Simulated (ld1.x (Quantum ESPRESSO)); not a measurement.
Reading a pseudo-wave (Pu (Z = 94))

Columns: radius, all-electron u(r) and pseudo u(r) of the 6d shell (level -1.32 eV) of plutonium in the configuration [Xe] 4f14 5d10 5f6 6s2 6p6 6d0 7s2 7p0; PBE, scalar-relativistic, PAW scheme, ld1.x (Quantum ESPRESSO) 7.5.

```csv
r (bohr),all-electron,pseudo
0.215,-0.1183,-0.0008
0.430,0.0445,-0.0059
0.645,0.2249,-0.0191
0.860,0.1417,-0.0430
1.075,-0.0401,-0.0786
1.290,-0.2144,-0.1251
1.505,-0.3482,-0.1804
1.720,-0.4396,-0.2407
1.935,-0.4961,-0.3019
2.150,-0.5268,-0.3594
2.365,-0.5393,-0.4090
2.580,-0.5397,-0.4478
2.795,-0.5320,-0.4739
3.010,-0.5191,-0.4870
3.225,-0.5032,-0.4884
3.440,-0.4852,-0.4802
3.655,-0.4661,-0.4653
3.870,-0.4463,-0.4465
4.085,-0.4261,-0.4261
4.300,-0.4056,-0.4056
4.515,-0.3852,-0.3852
4.730,-0.3650,-0.3650
4.945,-0.3452,-0.3452
5.160,-0.3259,-0.3259
5.375,-0.3071,-0.3071
5.590,-0.2892,-0.2892
```

How many radial nodes do the two functions have?

The all-electron 6d function has n − l − 1 = 3 (the table is too coarse to show those close to the nucleus); the pseudo-wave has 0, since the states of the same l below it are removed with the core.

At about which radius was the pseudo-wave matched?

4.30 bohr. The columns agree to 0.0005 from 3.87 bohr on; several derivatives are matched, so the curves merge somewhat inside the radius.

Where does each function peak?

Outermost all-electron maximum near 2.58 bohr, pseudo maximum near 3.23 bohr (to the table’s step).

Is the pseudo-wave norm-conserving?

No, it belongs to a PAW set: the norm inside the radius is not constrained, and the difference is carried by the augmentation charge.

Time and hardware: the calculation behind this took 3.4 s (wall time) on one thread (processor not recorded).
